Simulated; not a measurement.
Coulomb parameter of the 5f shell of the curium ion Cm2+ in the model configuration [Rn] 5f6 6d2, as a second difference U = [E(n + 0.5) + E(n - 0.5) - 2 E(n)] / (0.5)^2 with all orbitals relaxed. "Bare": the charge of the atom changes with n. "Screened": the 6d shell takes up the change at fixed total charge, which measures U(5f,5f) + U(6d,6d) - 2 U(5f,6d). Calculated with a radial shooting solver on a logarithmic mesh with Libxc functionals: Dirac Kohn-Sham, PBEsol, spin-unpolarised, spherical densities, finite nucleus; open shells are shared between the two j in proportion to 2j + 1; Fermi nuclear charge, rms radius 5.8153 fm.

case              configuration  E - E(n) (eV)
start              [Rn] 5f6 6d2          0.000
bare +0.5        [Rn] 5f6.5 6d2        -10.558
bare -0.5        [Rn] 5f5.5 6d2         13.979
screened +0.5  [Rn] 5f6.5 6d1.5         -3.967
screened -0.5  [Rn] 5f5.5 6d2.5          4.659

U(bare) = 13.683 eV, U(screened by 6d) = 2.767 eV.

Timing: 5 timed runs behind this took 0.2 to 0.24 s of wall time each (median 0.23 s), on one thread (processor not recorded).
